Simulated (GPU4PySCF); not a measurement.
**Worked example: oscillator strength and radiative lifetime**

Ga2(mu-OMe)2(Me)4 (C6H18Ga2O2), SMILES C[O][Ga]([CH3])[CH3].C[O][Ga]([CH3])[CH3] (of the two monomers; the molecule is their bridged dimer), neutral, multiplicity 1.

The structure is a stationary point at ωB97X-D3(BJ)/def2-TZVP. The isomer is the one that the SMILES or the coordinates give; other isomers of the formula were not compared. The values are those of a single conformer.

TDDFT-PBE0/def2-SVPD run with GPU4PySCF puts the first singlet state with f over 0.02 at 6.17 eV (vertical), with the transition dipole (0.545, 0.613, 0.000) in atomic units.

### Question
Find the oscillator strength, the wavelength and the radiative lifetime that this transition would have in vacuum if emission retraced absorption.

### Answer

|μ|² = 0.6728 au, so |μ| = 2.08 D. ΔE = 6.17/27.211 = 0.2267 hartree. f = (2/3) ΔE |μ|² = 0.102 (the program prints 0.102).
λ = 1239.84/6.17 = 201 nm; ν = 49764 cm⁻¹.
Einstein's coefficient A = 0.6670 ν² f s⁻¹ (ν in cm⁻¹) = 1.7e8 s⁻¹, so τ = 1/A = 6.0 ns. This state is S1. The figure is the radiative limit of this one transition; relaxation, internal conversion, crossing to triplets and a medium change what is measured.
